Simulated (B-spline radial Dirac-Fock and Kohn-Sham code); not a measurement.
## How the binding energies of Lr⁸⁷⁺ add up

System: Lr⁸⁷⁺ in the configuration 1s2 2s2 2p6 3s2 3p4; nuclear rms radius 5.9465 fm (A = 266).

Method: relaxed Dirac-Fock hole states (ΔSCF) with Breit and QED corrections and a finite nucleus. Computed with an atomic code on a B-spline grid. Correlation energy is missing from these numbers. Energies are counted from the vacuum level. Subshells whose hole state is unreliable or did not converge are left out.

All terms are in eV, carry their sign (relaxation lowers the binding energy) and add up to the binding energy; ⟨r⟩ is the mean radius of the orbital in the initial state.

| subshell | −ε (Koopmans) | relaxation | Breit | QED | binding energy | ⟨r⟩ (bohr) |
| --- | --- | --- | --- | --- | --- | --- |
| 1s | 162943.3 | -43.26 | -710.39 | -386.98 | 161802.7 | 0.011 |
| 2s | 38740.1 | -8.57 | -92.16 | -70.90 | 38568.5 | 0.047 |
| 2p1/2 | 37847.3 | -12.25 | -151.78 | -10.75 | 37672.6 | 0.037 |
| 3s | 15335.1 | -0.98 | -23.08 | -18.70 | 15292.3 | 0.117 |
| 3p | 13744.0 | -0.99 | -23.63 | -3.84 | 13715.6 | 0.125 |

For the deepest level, K (1s), the Breit terms make up -0.439 % of the binding energy, QED -0.239 % and orbital relaxation -0.027 %.

Going to the tabulated ground configuration of the next ion removes an electron from M2,3 (3p), computed at 13715.6 eV. NIST lists 13090 ± 250 eV as the ionisation energy of this species (theoretical), -625.56 eV from the computed value. Where a p, d or f shell is open in either ion the computed value averages over both j values and all terms, while the table refers to the lowest levels; that difference holds spin-orbit splitting (largest in heavy or highly charged ions), term energies where several electrons share open shells, and correlation, and it can reach 10 % or more.
